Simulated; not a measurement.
Kinetic energies: the exact non-interacting value of the Kohn-Sham orbitals and orbital-free approximations, in hartree. Species: Ne [Ne]; Bi [Hg] 6p3. Calculated with a radial shooting solver on a logarithmic mesh with Libxc functionals: non-relativistic Kohn-Sham, PBE, spin-polarised, spherical densities, point nucleus. Every spin shell is full or empty, so the densities are truly spherical. Functionals are evaluated on that one density, not self-consistently.

[
 {"functional": "exact", "Ne": "128.563", "Bi": "20094.7"},
 {"functional": "Thomas-Fermi", "Ne": "117.57", "Bi": "19180"},
 {"functional": "von Weizsacker", "Ne": "90.329", "Bi": "7025.5"},
 {"functional": "TF + vW/9", "Ne": "127.61", "Bi": "19960"},
 {"functional": "TF + vW/5", "Ne": "135.64", "Bi": "20585"},
 {"functional": "revAPBEK", "Ne": "129.14", "Bi": "20133"},
 {"functional": "Thakkar", "Ne": "128.30", "Bi": "19938"},
 {"functional": "Pearson", "Ne": "125.31", "Bi": "19930"},
 {"functional": "LKT", "Ne": "175.57", "Bi": "23249"},
 {"functional": "PG1", "Ne": "167.19", "Bi": "22553"},
 {"functional": "DePristo-Kress", "Ne": "128.04", "Bi": "20057"},
 {"functional": "Ernzerhof", "Ne": "128.76", "Bi": "20002"}
]

Of two timed runs behind this, the shorter needed 0.08 s of wall time and the longer 0.27 s, on one thread (processor not recorded).
